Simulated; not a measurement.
Reaction (ligand exchange at the Si–C bond): `O[SiH2]C[Si](O)(F)F` + `[NH2][GaH][OH]` → `[NH2][GaH][O][SiH2]O` + `C[Si](O)(F)F`

Program: an electronic-structure code. Geometries: PBE0-D4/def2-TZVP. ΔE: electronic, gas phase. CCSD(T)/CBS adds triple-zeta CCSD(T) − MP2 to the extrapolated MP2 energy (def2 sets, frozen cores). DFT in def2-TZVPP. B3LYP here is the variant with VWN-RPA as its local correlation; programs differ in this. For Ga outer-core shells are correlated without core-valence functions, which leaves a few kJ/mol of doubt a bond. Scalar relativity is left out up to krypton. One conformer a species, not always the lowest.

```csv
level,ΔE (kJ/mol)
B3LYP-D4,-122.0
ωB97M-V,-117.4
PBE,-108.3
MP2/def2-TZVPP,-121.0
```

(1) What does CCSD(T)/CBS give? (An estimate is asked.)

Largest T1 diagnostic among the species: 0.014.

Answers

(1) The calculation gave: -118.9 kJ/mol. The listed levels differ from it by -3.1, 1.5, 10.6, -2.1 kJ/mol.

From PBE to PBE0 (25 % exact exchange), in def2-TZVPP and without D4, ΔE moves by −4.6 kJ/mol. In def2-TZVPP, CCSD(T) changes the Hartree–Fock value by +20.7 kJ/mol (the triples alone add +2.7 kJ/mol) and MP2 changes it by +20.4 kJ/mol.

CCSD(T)/CBS has its own doubt, a few kJ/mol and more with outer-core shells, so smaller differences from it don't rank the levels.

Wall-clock times of runs on species here (7 to 13 atoms): PBE0-D4/def2-TZVPP single point (4 runs), 1.8 to 6.5 s each on 2 to 4 threads, plus one NVIDIA H100 GPU for one of the runs; PBE0-D4/def2-TZVP vibrational analysis (2 runs), 56 to 72 s each on 2 to 4 threads. They ran on various AMD EPYC and Arm Neoverse processors (where recorded). Some hosts and some GPUs were shared, and the program was a development build.
